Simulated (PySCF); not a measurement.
Work out the structure from these simulated measurements.

Formula: C7H15OPS.

| Item | Value |
| --- | --- |
| Dipole | 4.73 D [PBE0/pcSseg-1] |
| NMR, other nuclei | isotropic shieldings of nuclei other than C and H, by class: 322 (1 O), 272 (1 P), 742 (1 S) ppm [GIAO PBE0/pcSseg-1] |
| 1H NMR | chemical shifts (computed TMS as zero) by class: 3.39 (2 H), 2.57 (1 H), 2.26 (2 H), 1.85 (2 H), 1.76 (2 H), 1.64 (2 H), 1.35 (2 H), 1.33 (2 H) ppm [GIAO PBE0/pcSseg-1] |
| Rotational structure | rotational constants A, B, C: 1.501, 0.708, 0.649 GHz [PBE0-D3(BJ)/def2-SVP] |
| 13C NMR | chemical shifts (computed TMS as zero) by class: 67.6 (1 C), 34.7 (2 C), 31.4 (2 C), 25.6 (2 C) ppm [GIAO PBE0/pcSseg-1] |

Electronic properties: PySCF, gas phase, density fitting. Levels stand in brackets. Geometry: PBE0-D3(BJ)/def2-SVP, one conformer, isolated molecule. Each NMR value is the plain mean over a class of atoms that symmetry, rotation or inversion makes alike.

**Question.** What is the compound? Reason from the data.

**Answer.** Numbering: `[OH:1][CH2:2][P:3]1(=[S:4])[CH2:5][CH2:6][CH2:7][CH2:8][CH2:9][CH2:10]1`. 7 carbons fall into 4 classes; from least to most shielded: carbinol carbon (C–OH) [C2] (67.6 ppm), ring sp3 carbon bound to phosphorus [C5/C10] (34.7 ppm, 2 C, up to 10.4 ppm apart in this geometry), ring CH2 carbon [C7/C8] (31.4 ppm, 2 C, up to 6.8 ppm apart in this geometry), ring CH2 carbon [C6/C9] (25.6 ppm, 2 C, up to 5.3 ppm apart in this geometry). Hydrogen classes from least to most shielded: 2 H on a carbinol carbon (C–OH), C2 (3.39 ppm, a mean of values up to 0.5 ppm apart in this geometry), 1 H on an alcohol oxygen, O1 (2.57 ppm), 2 H on 2 ring CH2 carbons, C6/C9 (2.26 ppm), 2 H on 2 like atoms (sp3 carbon bound to phosphorus), C5/C10 (1.85 ppm, a mean of values up to 0.7 ppm apart in this geometry), 2 H on 2 ring CH2 carbons, C7/C8 (1.76 ppm), 2 H on 2 like atoms (sp3 carbon bound to phosphorus), C5/C10 (1.64 ppm, a mean of values up to 0.7 ppm apart in this geometry), 2 H on 2 ring CH2 carbons, C7/C8 (1.35 ppm, a mean of values up to 0.7 ppm apart in this geometry), 2 H on 2 ring CH2 carbons, C6/C9 (1.33 ppm, a mean of values up to 0.6 ppm apart in this geometry). The other shieldings belong to: 322 ppm, alcohol oxygen [O1]; 272 ppm, phosphorus bonded to 3 C and S [P3]; 742 ppm, sulfur bonded to P [S4]. The optimised geometry has point group C1 and is an asymmetric top. Structure: `OCP1(=S)CCCCCC1`. Computed isomers that give other values at the same levels: `C=CC[P@](=O)(CC)CSC` (rotational constant A: 1.761 GHz; this holds for the one conformer computed). The assignments are read from this structure; whether some other isomer fits the data as well wasn't checked.

Wall times with 25 atoms in the input: PBE0/pcSseg-1 NMR shielding, 70 s; PBE0-D3(BJ)/def2-SVP geometry optimisation (2 runs), 5.1 to 6.3 min each. They ran on one thread of Arm Neoverse N1 or Arm Neoverse V1. Each time covers all that its run computed. The hosts were shared, so the times are rough.
